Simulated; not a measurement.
A set of 12 reactions (ligand exchange), with CCSD(T)/CBS values in kJ/mol:

```json
{"reaction": "`[SiH3]N[SiH2][SeH]` + H₂Te → `[SeH][SiH2][TeH]` + `N[SiH3]`", "ΔE": "3.4"}
{"reaction": "`[Cl][In]([Cl])[SeH]` + H₂Se → `[SeH][SeH]` + `[Cl][InH][Cl]`", "ΔE": "110.7"}
{"reaction": "`C[SiH](F)CS` + HCl → `C[SiH](F)Cl` + CH₃SH", "ΔE": "-104.3"}
{"reaction": "`C[SiH2]O[SiH2]N` + CH₃OH → `CO[SiH2]N` + `C[SiH2]O`", "ΔE": "19.6"}
{"reaction": "`O[SiH2][SiH3]` + `[OH][Al]([OH])[O][SiH3]` → `[OH][Al]([O][SiH3])[O][SiH3]` + `O[SiH3]`", "ΔE": "-113.8"}
{"reaction": "`O[SiH2]/C=C\\[SiH2]O` + `[SiH3]P` → `O[SiH2]P[SiH3]` + `C=C[SiH2]O`", "ΔE": "-22.6"}
{"reaction": "`CB[SiH2][AlH2]` + `NCF` → `CBNCF` + `[AlH2][SiH3]`", "ΔE": "-141.4"}
{"reaction": "`[NH2][Ge][Cl]` + `CNC` → `C[N](C)[Ge][Cl]` + NH₃", "ΔE": "-16.9"}
{"reaction": "`BOCF` + `C[SiH2]O` → `BO[SiH2]C` + `OCF`", "ΔE": "-6.5"}
{"reaction": "`F[SiH]([AlH2])[GeH3]` + `[SiH3]S` → `[AlH2][S][SiH3]` + `F[SiH2][GeH3]`", "ΔE": "-130.5"}
{"reaction": "`[CH3][Zn][CH2]C=O` + `[SiH3]N[SiH3]` → `[CH3][Zn][N]([SiH3])[SiH3]` + `CC=O`", "ΔE": "-50.7"}
{"reaction": "`C[SiH2]OB[SiH3]` + `OC(F)(F)F` → `C[SiH2]OC(F)(F)F` + `OB[SiH3]`", "ΔE": "-6.2"}
```

Computed with an electronic-structure code on PBE0-D4/def2-TZVP structures; ΔE is electronic, products minus reactants. CCSD(T)/CBS is the MP2 limit (def2-TZVPP, def2-QZVPP) plus CCSD(T) − MP2 in def2-TZVPP, frozen cores. This one scheme is used for every species. Functionals use def2-TZVPP. B3LYP here is the variant with VWN-RPA as its local correlation; programs differ in this. Elements past krypton have def2 core potentials. For Ge, In, Se, Te outer-core shells are correlated without core-valence functions, which leaves a few kJ/mol of doubt a bond. Scalar relativity is left out up to krypton. Each species was taken in one conformer, which may not be the lowest.

Question: Give the mean, mean absolute and largest difference (level minus CCSD(T)/CBS, kJ/mol) for: PBE-D4, r2SCAN-D4, B3LYP-D4, ωB97X-V, ωB97M-V, PBE, B3LYP, HF/def2-TZVPP, MP2/def2-TZVPP, CCSD/def2-TZVPP, CCSD(T)/def2-TZVPP, MP2/def2-QZVPP, SCS-MP2/def2-QZVPP, CCSD/CBS(def2). (Estimate.)

Answer: Computed: 
```
             level  mean  mean absolute  largest
            PBE-D4   3.9            8.7     29.6
         r2SCAN-D4   1.0            3.5     -8.0
          B3LYP-D4   1.0            3.6    -12.0
           ωB97X-V   0.8            3.7    -10.4
           ωB97M-V   0.1            4.0    -10.5
               PBE   3.7           10.0     29.5
             B3LYP   0.8            5.5    -13.6
     HF/def2-TZVPP  -2.7           10.4    -31.3
    MP2/def2-TZVPP  -2.0            3.3     -9.8
   CCSD/def2-TZVPP   0.7            2.8      8.6
CCSD(T)/def2-TZVPP   0.8            1.8      7.3
    MP2/def2-QZVPP  -2.7            3.6    -11.0
SCS-MP2/def2-QZVPP  -2.7            3.5    -14.2
    CCSD/CBS(def2)  -0.1            1.5      5.6
```

The largest T1 diagnostic in the set is 0.015, for `[CH3][Zn][CH2]C=O` (customary mark 0.02).

CCSD(T)/CBS is a level of theory with its own doubt, and the functionals carry their triple-zeta basis error, so these figures describe this set and don't rank the functionals.

Wall times of runs on species here (2 to 14 atoms): PBE-D4/def2-TZVPP single point (47 runs), 0.25 to 17 s each on 2 to 8 threads, plus one NVIDIA H100 GPU for 4 of the runs; B3LYP-D4/def2-TZVPP single point (47 runs), 0.25 to 33 s each on 2 to 8 threads, plus one NVIDIA H100 GPU for 4 of the runs; B97M-V/def2-TZVPP single point (38 runs), 0.7 to 22 s each on 2 to 8 threads, plus one NVIDIA H100 GPU for 2 of the runs; MP2/def2-QZVPP single point (31 runs), 4.3 to 67 s each on 2 to 8 threads, plus one NVIDIA H100 GPU for 2 of the runs; PBE0-D4/def2-TZVP relaxation (47 runs), 0.65 s to 2.2 min each on 2 to 8 threads, plus one NVIDIA H100 GPU for 6 of the runs; PBE0-D4/def2-TZVP vibrational analysis (37 runs), 1.5 s to 8.3 min each on 2 to 8 threads, plus one NVIDIA H100 GPU for one of the runs. They ran on various AMD EPYC, Arm Neoverse and Intel Xeon processors (where recorded). Some hosts and some GPUs were shared with other jobs. The program was a development build.
